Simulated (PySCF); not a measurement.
# Radial density of At⁻ (astatine, charge -1)

UHF, [Rn], closed-shell 1S. Calculation: PySCF 2.14, in aug-cc-pwCVTZ-DK3 with one added diffuse shell each of s, d, f type (12s10p9d6f1g, 138 functions); scalar relativity by spin-free X2C-1e.

```tsv
r (bohr)	4πr²ρ (e/bohr)
0.0145	111.5
0.0244	112.1
0.0411	159.5
0.0691	135.9
0.116	148.9
0.196	103.5
0.329	106.0
0.553	44.38
0.931	24.91
1.57	7.526
2.63	3.131
4.43	0.5873
7.45	0.02915
12.5	8.472e-05
```

Densities and radii are taken from the X2C orbitals without a picture-change correction, which distorts them close to the nucleus.

Spin-orbit coupling, which splits the p, d and f shells strongly at this Z, is absent.
